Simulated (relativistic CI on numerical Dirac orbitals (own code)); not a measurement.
**Judd-Ofelt analysis for Fm6+**

Computed by Dirac-Coulomb-Breit CI, separate exchange-only KLI orbitals for each configuration, model QED (radiative potential, 1s self-energy scaled to tabulated hydrogen-like ionisation energies), valence Slater integrals scaled by 0.7 (own radial code, finite nucleus).

Configuration 5f⁸ alone, in intermediate coupling. Take Ω₂ = 0.91, Ω₄ = 4.67, Ω₆ = 5.58 (10⁻²⁰ cm²) and refractive index n = 1.57 as given. A_ED = 64π⁴e²ν³ n(n² + 2)²/[27h(2J + 1)] Σ Ω_λ |U^λ|², in Gaussian units with ν in cm⁻¹, and A_MD is n³ times the free-ion magnetic-dipole rate; a dash marks a rate that is forbidden or under 2 % of the level's free-ion decay.

Emitting level ⁷F5 at 9316 cm⁻¹ (radiative decay alone: multiphonon quenching in a host is left out, and the level can lie too high or too low):

```csv
To,ν (cm⁻¹),U² squared,U⁴ squared,U⁶ squared,Free-ion A(M1) (s⁻¹)
⁷F6,9316,0.4077,0.4759,0.0274,29.9
⁵D4,5357,0.1711,0.0008,0.2046,3.72
```

(1) Give the rates, branching ratios and the radiative lifetime.

Results:

(1) The rates are:

```csv
To,λ (nm),A_ED (s⁻¹),A_MD (s⁻¹),β (%)
⁷F6,1073,508,116,91.2
⁵D4,1867,45.8,14.4,8.8
```

τ_rad = 1.46e-03 s. Computed level positions enter as ν³, so measured ones would change the rates. For the strongest line (1073 nm) and an assumed effective width Δλ = 35 nm (300 cm⁻¹), the Füchtbauer-Ladenburg formula σ = λ⁴A/(8πcn²Δλ) gives a peak emission cross-section of 1.3 × 10⁻²⁰ cm². The line to ⁷F6 has a large U² element and is therefore hypersensitive to the surroundings through Ω₂.

Run time: the run behind this took 0.22 s of wall time on one thread (processor not recorded).
